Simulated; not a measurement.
Correlation energies from several functionals, in hartree. Species: Po16+ [Xe] 4f14; Mo35+ [He] 2s2 2p3; Si4+ [Ne]; Re+ [Xe] 4f14 5d5 6s1; Sr [Kr] 5s2. All-electron calculation, non-relativistic Kohn-Sham, r2SCAN, spin-polarised, spherical densities, point nucleus; meta-GGA in the generalised Kohn-Sham scheme. Program: a radial shooting solver on a logarithmic mesh with Libxc functionals. Every spin shell is full or empty, so the densities are truly spherical. Functionals are evaluated on that one density, not self-consistently.

functional    Po16+     Mo35+      Si4+      Re+       Sr
PW92        -7.7352  -0.80599  -0.87736  -7.6104  -3.4405
VWN5        -7.7656  -0.80868  -0.88189  -7.6427  -3.4556
PZ          -7.7476  -0.79205  -0.87470  -7.6097  -3.4389
Wigner      -3.7454  -0.29936  -0.53543  -3.8547  -1.9968
Chachiyo    -7.6649  -0.78377  -0.86258  -7.5222  -3.3918
PBE         -4.3960  -0.22680  -0.39076  -4.4481  -1.8498
PBEsol      -4.9337  -0.28140  -0.46068  -4.9854  -2.1139
LYP         -3.8715  -0.28528  -0.42883  -3.9429  -1.8339
PW91        -4.7580  -0.29368  -0.43444  -4.7781  -2.0066
AM05        -7.2933  -0.72315  -0.79235  -7.1673  -3.1804
TPSS        -4.3969  -0.23274  -0.39412  -4.4403  -1.8542
revTPSS     -4.4254  -0.23701  -0.40291  -4.4773  -1.8837

Time and hardware: 5 timed runs behind this took 0.17 to 0.58 s of wall time each (median 0.47 s), on one thread (processor not recorded).
